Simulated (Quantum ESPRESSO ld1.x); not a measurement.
The numbers below are computed, except where a source is named.
Question: Np8+, configuration [Hg] 5f1 6p4 (the NIST ground configuration). Code: ld1.x of Quantum ESPRESSO 7.5. Model: Dirac Kohn-Sham, LDA (Slater exchange, Perdew-Zunger correlation), spin-unpolarised, spherical densities, point nucleus; open shells are shared between the two j in proportion to 2j + 1.

Spin-orbit splittings of the eigenvalues, e(l+1/2) - e(l-1/2), with zeta = 2 splitting/(2l+1) and mean radii in bohr:

shell  occ.  splitting (eV)  zeta (eV)  <r> j=l-1/2  <r> j=l+1/2
2p        6            4038       2692      0.04495      0.05532
3p        6           933.0      622.0       0.1360       0.1546
3d       10           188.2      75.26       0.1332       0.1387
4p        6           245.0      163.4       0.3126       0.3495
4d       10           44.91      17.96       0.3456       0.3566
4f       14           11.83      3.380       0.3445       0.3499
5p        6               ?          ?       0.6752       0.7522
5d       10           9.153      3.661       0.8312       0.8567
5f        1           1.412     0.4034        1.119        1.134
6p        4           13.73      9.155        1.437        1.583

Estimate the 5p splitting.

Answer: 59.93 eV (zeta = 39.95 eV).

Run time: the run behind this took 0.85 s of wall time on one thread (processor not recorded).
